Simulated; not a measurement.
All-electron atom: Zr in [Kr] 4d3 5s1 (not the ground configuration).

Calculated with a radial shooting solver on a logarithmic mesh with Libxc functionals: scalar-relativistic Kohn-Sham, r2SCAN, spin-polarised, spherical densities, finite nucleus; open shells are filled with parallel spins first (spin-orbit coupling, left out, can overturn this in heavy ions); meta-GGA in the generalised Kohn-Sham scheme; Fermi nuclear charge, rms radius 4.2694 fm.

Energy parts (hartree):
part                       energy
total                 -3599.07757
kinetic                3700.69366
electron-nucleus      -8669.09132
Hartree                1483.84172
exchange-correlation   -114.52163

Orbitals (lengths in bohr, moments of r in powers of bohr; r(90%) holds 90 % of the orbital's charge):
| orbital | occ. | eigenvalue (hartree) | r(90%) |
|---|---|---|---|
| 1s down | 1 | -656.4690 | 0.0664 |
| 1s up | 1 | -656.4685 | 0.0664 |
| 2s up | 1 | -91.29852 | 0.251 |
| 2s down | 1 | -91.28855 | 0.251 |
| 2p up | 3 | -81.31501 | 0.231 |
| 2p down | 3 | -81.30802 | 0.231 |
| 3s up | 1 | -15.06997 | 0.676 |
| 3s down | 1 | -15.06582 | 0.676 |
| 3p up | 3 | -11.78393 | 0.698 |
| 3p down | 3 | -11.77885 | 0.698 |
| 3d up | 5 | -6.41019 | 0.727 |
| 3d down | 5 | -6.40127 | 0.727 |
| 4s up | 1 | -1.99313 | 1.79 |
| 4s down | 1 | -1.93721 | 1.78 |
| 4p up | 3 | -1.16975 | 2.08 |
| 4p down | 3 | -1.10045 | 2.04 |
| 5s up | 1 | -0.16715 | 5.56 |
| 4d up | 3 | -0.10626 | 4.15 |
| 5p up | 0 | -0.04887 | 7.75 |

The highest occupied level is 4d up at -2.892 eV. The electron density at the nucleus is 7.605e+04 e/bohr^3 (large components only). The spin density at the nucleus is 6.753 e/bohr^3 (1s 0.116, 2s -0.453, 3s 0.419, 4s -2.147, 5s 8.818). Spin moment in Bohr magnetons: 4. Summed over all electrons, <r^2> = 60.32 bohr^2, which gives a Langevin (diamagnetic) susceptibility term of -47.8 x 10^-6 cm^3/mol.

The calculation behind this took 0.18 s of wall time on one thread (processor not recorded).
